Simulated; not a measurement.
Values are calculated unless marked as measured or tabulated.
Rn4+, configuration [Hg] 6p2 (the NIST ground configuration). Code: a radial shooting solver on a logarithmic mesh with Libxc functionals. Model: scalar-relativistic Kohn-Sham, PBE, spin-polarised, spherical densities, point nucleus; open shells are filled with parallel spins first (spin-orbit coupling, left out, can overturn this in heavy ions).

Radial electron density D(r) = 4 pi r^2 rho(r):

```
   r/bohr * D(r) (the largest magnitude, 165, reaches the edge; | marks zero)
 0.001421 |       *
  0.00191 |           *
 0.002568 |                *
 0.003453 |                       *
 0.004642 |                             *
 0.006241 |                                   *
 0.008391 |                                       *
  0.01128 |                                       *
  0.01517 |                                    *
  0.02039 |                                   *
  0.02742 |                                        *
  0.03686 |                                                  *
  0.04956 |                                                      *
  0.06663 |                                              *
  0.08958 |                                           *
   0.1204 |                                                   *
   0.1619 |                                             *
   0.2177 |                              *
   0.2927 |                                  *
   0.3935 |                               *
   0.5291 |               *
   0.7113 |          *
   0.9564 |       *
    1.286 |   *
    1.729 | *
    2.324 |*
    3.125 *
    4.201 *
    5.648 *
```

D(r) has 4 maxima, at r = 0.00969, 0.0465, 0.129, 0.327 bohr, and minima at 0.0191, 0.0827, 0.232 bohr, inside which lie 1.85, 10.95, 30.06 electrons.

Cost: the calculation behind this took 0.43 s on one thread (processor not recorded).
